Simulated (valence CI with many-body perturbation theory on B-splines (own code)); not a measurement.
# E1 line list for Ra²⁵⁺

Method: configuration interaction combined with many-body perturbation theory (CI+MBPT): three valence electrons over a frozen Dirac-Fock core [Kr] 4d10 4f14, a basis of 11 s, 11 p, 10 d, 8 f, 5 g, 2 h functions for each j, with the one-electron correlation potential Σ1 (screened to all orders), the two-electron term Σ2, the three-electron term Σ3, Breit, model QED; selected single and double excitations, second order for the rest, scaled by the run's own slope (own B-spline code, finite nucleus).

No measured levels were compared; by estimate levels hold to about 250 cm⁻¹ or 0.2 % of their energy and the worst to 1 %, as in measured heavy ions of charge 2 to 7. The list stops below the first excitations out of the core.

Lines 1 to 9 of 9 in falling wavelength, among levels below 118.88 eV, chosen from the strongest by gf and those to the six lowest levels. Wavelengths and rates use the calculated energies, so an error of 2000 cm⁻¹ moves a line at 1868 Å by 3.7 % and its rate by three times that or more. Electric multipoles are in the length gauge, E1 and E2 with the static RPA response of the core. Weak lines are less certain than strong ones. Lines between different terms over intervals too small for the method are left out, as are lines whose strength nearly cancels. The highest levels of a list are the least certain.

Levels are named by their leading jj configuration (3d3/2^4 stands for four electrons in 3d with j = 3/2), which in mixed levels can hold well under half, so a name can repeat and another be missing. Letters in brackets count levels of one name in rising energy.

| λ vac (Å) | Upper | Lower | A (s⁻¹) | S (a.u.) |
| --- | --- | --- | --- | --- |
| 1868 | (5s 5p1/2^2) J=1/2 | (5s^2 5p3/2) J=3/2 | 2.85e+05 | 1.83e-03 |
| 242.3 | (5s 5p1/2 5p3/2) J=3/2 [a] | (5s^2 5p3/2) J=3/2 | 1.39e+09 | 3.90e-02 |
| 222.0 | (5s 5p1/2 5p3/2) J=5/2 | (5s^2 5p3/2) J=3/2 | 8.18e+09 | 2.65e-01 |
| 212.5 | (5s 5p1/2^2) J=1/2 | (5s^2 5p1/2) J=1/2 | 1.74e+10 | 1.65e-01 |
| 199.8 | (5s 5p1/2 5p3/2) J=3/2 [b] | (5s^2 5p3/2) J=3/2 | 1.10e+10 | 1.74e-01 |
| 196.6 | (5s 5p1/2 5p3/2) J=1/2 | (5s^2 5p3/2) J=3/2 | 1.48e+10 | 1.11e-01 |
| 120.5 | (5s 5p1/2 5p3/2) J=3/2 [a] | (5s^2 5p1/2) J=1/2 | 1.52e+09 | 5.26e-03 |
| 109.0 | (5s 5p1/2 5p3/2) J=3/2 [b] | (5s^2 5p1/2) J=1/2 | 1.82e+11 | 4.65e-01 |
| 108.0 | (5s 5p1/2 5p3/2) J=1/2 | (5s^2 5p1/2) J=1/2 | 3.28e+11 | 4.08e-01 |

The calculation behind this took 1.7 min (wall time) on one thread of Arm Neoverse V1. The host was shared with other jobs, which can slow a run.
